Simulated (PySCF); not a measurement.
Spectrum to structure. Method: TDDFT PBE0/def2-SVPD, vertical, gas phase, core orbitals frozen in the response in PySCF 2.14.0, density-fitted response routines. Geometries: GFN2-xTB, one conformer each.

```
state  ν̃ (cm⁻¹)       f  main configurations (H = HOMO, L = LUMO)
   S1      56380   0.414                                 H→L (94%)
   S2      59110   0.028                               H→L+1 (93%)
   S3      66340  0.0009                               H-1→L (91%)
   S4      66540  0.0068                               H→L+2 (90%)
   S5      68120  0.0083                               H→L+3 (93%)
   S6      71620  0.0014                               H-2→L (90%)
   S7      72460   0.030                               H→L+4 (95%)
   S8      74470  0.0048                  H→L+7 (68%), H→L+5 (16%)
```

Question: Which candidate is it? All have the formula C4H3F5O.
A. `FCC(F)(F)[C@@]1(F)O[C@H]1F`
B. `FCC(F)(F)[C@@]1(F)O[C@@H]1F`
C. `FC(F)O/C=C\C(F)(F)F`

Answer: C. Its S1, at 6.99 eV, is the lowest among the candidates; the nearest of the others has S1 at 8.58 eV. S1 is HOMO→LUMO (94%). Löwdin shares by element: HOMO carbon 62% or more, oxygen 21% (atoms not listed hold the other 17%); LUMO carbon 70% or more, oxygen 10% (atoms not listed hold the other 20%). At the same level the other candidates give, for their lowest levels:
- `FCC(F)(F)[C@@]1(F)O[C@@H]1F`: 8.58 eV (f 0.019); 8.67 eV (f 0.009); 9.15 eV (f 0.005); 9.27 eV (f 0.046); 9.41 eV (f 0.019); T1 7.91 eV; HOMO -9.35, LUMO 0.43 eV
- `FCC(F)(F)[C@@]1(F)O[C@H]1F`: 8.68 eV (f 0.042); 8.94 eV (f 0.008); 9.01 eV (f 0.029); 9.16 eV (f 0.012); 9.56 eV (f 0.008); T1 7.93 eV; HOMO -9.47, LUMO 0.46 eV

Shape of the structure used: `[F:1][CH:2]([F:3])[O:4]/[CH:5]=[CH:6]\[C:7]([F:8])([F:9])[F:10]`: F1–C2–O4–C5 100°, C2–O4–C5–C6 -175°, C5–C6–C7–F8 -57°.
Triplets come from the Tamm–Dancoff approximation.

Without π bonds the low states are Rydberg-like; a valence basis with one diffuse set may place them up to an eV too high.

Time and hardware: 3 timed runs behind this (TDDFT PBE0/def2-SVPD; inputs of 13 atoms) took 1.9 to 2.1 min of wall time each, on one thread of Arm Neoverse N1. The hosts were shared with other jobs, which can slow a run.
